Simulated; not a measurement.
Reactions of AlBH₅Sb, SMILES `[BH2][AlH][SbH2]`.

Program: an electronic-structure code. Geometries: PBE0-D4/def2-TZVP. ΔE: electronic, gas phase. CCSD(T)/CBS is the MP2 limit (def2-TZVPP, def2-QZVPP) plus CCSD(T) − MP2 in def2-TZVPP, frozen cores. This one scheme is used for every species. DFT in def2-TZVPP. def2 core potentials past Kr. For I, Sb outer-core shells are correlated without core-valence functions, which leaves a few kJ/mol of doubt a bond. One conformer a species, not always the lowest.

```
                                                                                 reaction  CCSD(T)/CBS(def2) (eV)
                    `[BH2][AlH][SbH2]` + `CN[SiH3]` → `[BH2][AlH][N](C)[SiH3]` + `[SbH3]`                   -0.30
`[BH2][AlH][SbH2]` + `[CH3][AlH][O]C[SiH3]` → `[SiH3]C[O][SbH2]` + `[BH2][AlH][AlH][CH3]`                       ?
                                 `[BH2][AlH][SbH2]` + CH₃SH → `[BH2][AlH][S]C` + `[SbH3]`                   -0.43
                                 `[BH2][AlH][SbH2]` + NH₃ → `[NH2][SbH2]` + `[BH2][AlH2]`                    1.05
                                    `[BH2][AlH][SbH2]` + HI → `[SbH2][I]` + `[BH2][AlH2]`                   -0.18
                                  `[BH2][AlH][SbH2]` + `BO` → `B[O][AlH][BH2]` + `[SbH3]`                       ?
```

(1) Fill in the missing values. (Estimate.)

Largest T1 diagnostic: 0.014, for `[SiH3]C[O][SbH2]`.

Results:

(1) The program gave: `[BH2][AlH][SbH2]` + `[CH3][AlH][O]C[SiH3]` → `[SiH3]C[O][SbH2]` + `[BH2][AlH][AlH][CH3]`: +2.24 eV; `[BH2][AlH][SbH2]` + `BO` → `B[O][AlH][BH2]` + `[SbH3]`: -0.68 eV.

Wall-clock times of runs on species here (2 to 14 atoms): PBE0-D4/def2-TZVPP single point (16 runs), 0.35 to 5.5 s each; PBE0-D4/def2-TZVP relaxation (16 runs), 1.9 s to 2.2 min each; PBE0-D4/def2-TZVP vibrational analysis (14 runs), 3.5 s to 3.4 min each; CCSD(T)/def2-TZVPP single point (16 runs), 0.8 s to 17 min each. They ran on 2 to 4 threads of various AMD EPYC, Arm Neoverse and Intel Xeon processors (where recorded). Some hosts were shared with other jobs. The program was a development build.
